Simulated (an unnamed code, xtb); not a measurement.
Relative energy of two isomers of C5H8OSi

Structure X: `C#C[C@@H](C=O)[SiH2]C`, a singlet. Structure Y: `C#C[Si@@H](C)CC=O`, a singlet. Both are isolated molecules in the gas phase, relaxed with PBE-D3(BJ)/def2-SVP; each stands in its lowest conformer found.

Q: Which of the two would you expect CCSD(T)/def2-SVP + ΔMP2/def2-TZVPP electronic energies to favour?

A: Structure Y; the calculation gives E(Y) − E(X) = −65.0 kJ/mol.

How the difference moves with the method:

```tsv
level	geometry	E(Y) − E(X) (kJ/mol)	departure from the last row (kJ/mol)	job, with rough time for the two
GFN2-xTB	GFN2-xTB	+22.5	+87.4	optimisation
HF/STO-3G	GFN2-xTB	−69.8	−4.9	single point, 4.9 s
r2SCAN-D4/def2-SVP	GFN2-xTB	−53.8	+11.1	single point, 19 s
PBE-D3(BJ)/def2-SVP	PBE-D3(BJ)/def2-SVP	−46.7	+18.3	optimisation, 3.2 min
HF/def2-SVP	PBE-D3(BJ)/def2-SVP	−58.8	+6.1	part of the CCSD(T) run
MP2/def2-SVP	PBE-D3(BJ)/def2-SVP	−52.1	+12.8	part of the CCSD(T) run
CCSD(T)/def2-SVP	PBE-D3(BJ)/def2-SVP	−51.5	+13.4	single point
CCSD(T)/def2-SVP + ΔMP2/def2-TZVPP	PBE-D3(BJ)/def2-SVP	−65.0		single point, 4.7 min
```

As drawn, Y has 1 C–Si, 1 C–H in place of 1 C–C, 1 Si–H.

GFN2-xTB puts the two in the other order. The largest departure from CCSD(T)/def2-SVP + ΔMP2/def2-TZVPP is that of GFN2-xTB, 87.4 kJ/mol. The last row adds to CCSD(T) the change of the MP2 difference between the two basis sets, here −13.4 kJ/mol, a large step that makes the value less sure.

With thermal terms from frequencies at re-optimised GFN2-xTB minima (ideal gas, soft modes damped towards free rotors, one conformer each, 298.15 K, 1 atm): on the last row, ΔE + ΔZPE = −58.6, ΔH = −58.1, ΔG = −60.2 kJ/mol.

The correlated steps freeze 11 core orbitals. Programs: unnamed code, xtb 6.7.1; the last row on 2 threads of Intel(R) Xeon(R) Processor @ 2.50GHz (Skylake/Cascade Lake) on a shared host.
